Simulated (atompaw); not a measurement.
boron (B): PAW (atompaw) pseudisation with PBE, scalar-relativistic reference atom.

B (Z = 5), PAW, made with atompaw 4.2.0.5 (PBE, scalar-relativistic). Core [He], reference 2s1 2p2. Waves: 2s (bound): rc 3.00 bohr; 2s channel at -0.35 Ry: rc 1.95 bohr; 2p (bound): rc 3.00 bohr; 2p channel at 3.45 Ry: rc 3.00 bohr. Local part: troulliermartins scheme with l = 2 at 1 Ry, radius 2.70 bohr. Core correction: smooth core density matched at 3.00 bohr. Augmentation charge: besselshape compensation charge, radius 2.95 bohr; PAW radius 3.00 bohr; waves and projectors: custom rrkj vanderbiltortho.

All-electron outer shells of the reference configuration (PBE, scalar-relativistic, ld1.x):

| shell | level (eV) | outermost node (bohr) | outermost maximum (bohr) |
| --- | --- | --- | --- |
| 1s | -181.74 | – | 0.21 |
| 2s | -9.92 | 0.46 | 1.52 |
| 2p | -4.06 | – | 1.55 |

Does the generator finish with these settings?

Yes, a potential is produced.

Estimate the cutoffs (Ry, on a coarse ladder) from which the occupation-weighted sum of valence levels, in a spherical-Bessel basis at the reference potential, stays within 10 and 1 mRy of its value at 400 Ry.

6 Ry and 8 Ry.

Does the potential have ghost states?

No extra level below or beside the all-electron valence levels (s, p, d, f tested).

Is the overlap operator S = 1 + Σ q|β⟩⟨β| positive definite (Bessel basis up to 400 Ry)?

Yes: its lowest eigenvalue is 0.32 (s channel).

Which valence shell sets the plane-wave cutoff?

2p: its level needs 8 Ry to come within 1 mRy, against 6 Ry for 2s.

The atompaw run behind this needed 1.8 s (wall time) on one thread (processor not recorded).
